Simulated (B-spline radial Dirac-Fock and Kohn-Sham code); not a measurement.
**Scattering functions of Ce¹⁰⁺**

System: the Ce¹⁰⁺ ion in the configuration [Kr] 4d10 5s2.

Input file task.json (cfg lists n, l and occupation; rrms is the nuclear radius in fm):

```json
{"items": [{
  "Z": 58,
  "q": 10,
  "cfg": [[1, 0, 2], [2, 0, 2], [2, 1, 6], [3, 0, 2], [3, 1, 6], [3, 2, 10], [4, 0, 2], [4, 1, 6], [4, 2, 10], [5, 0, 2]],
  "A": 140,
  "rrms": 4.8771,
  "do": ["scatter"],
  "s": [0.0, 0.05, 0.06, 0.07, 0.09, 0.11, 0.13, 0.17, 0.2, 0.25, 0.31, 0.38, 0.47, 0.58, 0.71, 0.87, 1.07, 1.32, 1.62, 2.0, 2.45, 3.02, 3.71],
  "pz": [0, 0.1, 0.14, 0.21, 0.3, 0.43, 0.63, 0.9, 1.3, 1.9, 2.7, 3.9, 5.6, 8.1, 12.0, 17.0, 24.0, 35.0, 51.0, 73.0, 110.0],
  "hv_scatter": [1000, 10000, 17479.3, 20000, 100000, 200000, 500000, 1000000]
}]}
```

Run with: `python xray_run.py task.json out`

Level of theory: Dirac-Fock densities; a radial atomic solver. f₀ is the Fourier transform of the spherical electron density, S the Waller-Hartree incoherent function, and s = sin θ/λ.

| s (Å⁻¹) | f₀ | S |
| --- | --- | --- |
| 0 | 48.000 | 0.000 |
| 0.05 | 47.716 | 0.320 |
| 0.06 | 47.592 | 0.457 |
| 0.07 | 47.447 | 0.616 |
| 0.09 | 47.093 | 0.994 |
| 0.11 | 46.660 | 1.440 |
| 0.13 | 46.153 | 1.943 |
| 0.17 | 44.942 | 3.061 |
| 0.2 | 43.888 | 3.952 |
| 0.25 | 41.927 | 5.448 |
| 0.31 | 39.370 | 7.189 |
| 0.38 | 36.311 | 9.131 |
| 0.47 | 32.539 | 11.533 |
| 0.58 | 28.457 | 14.304 |
| 0.71 | 24.534 | 17.280 |
| 0.87 | 20.965 | 20.607 |
| 1.07 | 17.959 | 24.278 |
| 1.32 | 15.377 | 27.856 |
| 1.62 | 12.788 | 30.929 |
| 2 | 9.866 | 33.828 |
| 2.45 | 7.349 | 36.481 |
| 3.02 | 5.643 | 39.012 |
| 3.71 | 4.656 | 41.228 |

f₀ starts at the number of electrons, 48, and has fallen to half at s ≈ 0.73 Å⁻¹. The sum of ⟨r²⟩ over the electrons is 15.54 bohr².

Values without a named source are computed, but for edge energies of neutral atoms, which are taken from tables.
